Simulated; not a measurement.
Kinetic energies: the exact non-interacting value of the Kohn-Sham orbitals and orbital-free approximations, as 100 (|E| - |E exact|)/|E exact|, negative where the magnitude is too small. Species: Fr+ [Rn]; Ge3+ [Ar] 3d10 4s1. Method: non-relativistic Kohn-Sham, PBE, spin-polarised, spherical densities, point nucleus; computed with a radial shooting solver on a logarithmic mesh with Libxc functionals. Every spin shell is full or empty, so the densities are truly spherical. Functionals are evaluated on that one density, not self-consistently.

functional           Fr+     Ge3+
exact (hartree)  22474.7  2073.26
Thomas-Fermi       -4.48    -6.18
von Weizsacker    -65.59   -51.66
TF + vW           +29.93   +42.17
TF + vW/9          -0.65    -0.81
TF + vW/5          +2.41    +3.49
LC94               +0.04    -0.05
APBEK              +0.06    +0.04
revAPBEK           +0.19    +0.27
Perdew 92          -0.65    -0.80
Thakkar            -0.79    -0.52
Pearson            -0.80    -1.21
LKT               +15.43   +22.85
PG1               +12.02   +18.09
DePristo-Kress     -0.18    -0.14
Ernzerhof          -0.45    -0.43

Timing: of two timed runs behind this, the shorter needed 0.25 s of wall time and the longer 0.45 s, on one thread (processor not recorded).
